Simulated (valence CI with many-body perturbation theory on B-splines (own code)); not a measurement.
Missing levels of Th LXXVII

Method: configuration interaction combined with many-body perturbation theory (CI+MBPT): four valence electrons over a frozen Dirac-Fock core [Ne], a basis of 11 s, 11 p, 10 d, 8 f, 5 g, 2 h functions for each j, with the one-electron correlation potential Σ1, the two-electron term Σ2, the three-electron term Σ3, Breit, model QED; selected CI, second order for the rest, scaled by the run's own slope (own B-spline code, finite nucleus).

The last digits are not significant, and no measured levels were compared; by estimate large intervals hold to a few tenths of a per cent, small ones and those within an open d or f shell to about a per cent. Among the levels kept, up to 600 cm⁻¹ of a level comes from second order outside the variational space, and about a tenth of that is noise between levels of different J, which matters for small intervals.

| Level | E (eV) |
| --- | --- |
| (3s^2 3p1/2^2) J=0 | 0.0 |
| (3s^2 3p1/2 3p3/2) J=1 | ? |
| (3s^2 3p1/2 3p3/2) J=2 | 931.8 |
| (3s 3p1/2^2 3p3/2) J=2 | 1156.0 |
| (3s 3p1/2^2 3p3/2) J=1 | 1187.3 |
| (3s^2 3p1/2 3d3/2) J=2 | 1202.7 |
| (3s^2 3p1/2 3d3/2) J=1 | ? |
| (3s^2 3p1/2 3d5/2) J=2 | ? |
| (3s^2 3p1/2 3d5/2) J=3 | 1432.1 |
| (3s 3p1/2^2 3d3/2) J=1 | 1444.1 |
| (3s 3p1/2^2 3d3/2) J=2 | ? |
| (3s 3p1/2^2 3d5/2) J=3 | 1664.9 |
| (3s 3p1/2^2 3d5/2) J=2 | 1683.2 |
| (3s^2 3p3/2^2) J=2 | ? |
| (3s^2 3p3/2^2) J=0 | 1888.3 |
| (3s 3p1/2 3p3/2^2) J=2 [a] | 2061.9 |
| (3s 3p1/2 3p3/2^2) J=3 | 2087.1 |
| (3s 3p1/2 3p3/2^2) J=0 | 2099.0 |
| (3s 3p1/2 3p3/2^2) J=2 [b] | ? |
| (3s 3p1/2 3p3/2^2) J=1 [a] | 2119.1 |

Levels are named by their leading jj configuration (3d3/2^4 stands for four electrons in 3d with j = 3/2), which in mixed levels can hold well under half, so a name can repeat and another be missing. Letters in brackets count levels of one name in rising energy.

(1) The levels stand in rising order. What does the calculation give for the missing energies?

## Answers

(1) (3s^2 3p1/2 3p3/2) J=1 920.6; (3s^2 3p1/2 3d3/2) J=1 1265.4; (3s^2 3p1/2 3d5/2) J=2 1429.4; (3s 3p1/2^2 3d3/2) J=2 1454.0; (3s^2 3p3/2^2) J=2 1862.4; (3s 3p1/2 3p3/2^2) J=2 [b] 2116.2.

Time and hardware: the calculation behind this needed 3.5 min on one thread of Arm Neoverse N1. The host was shared with other jobs.
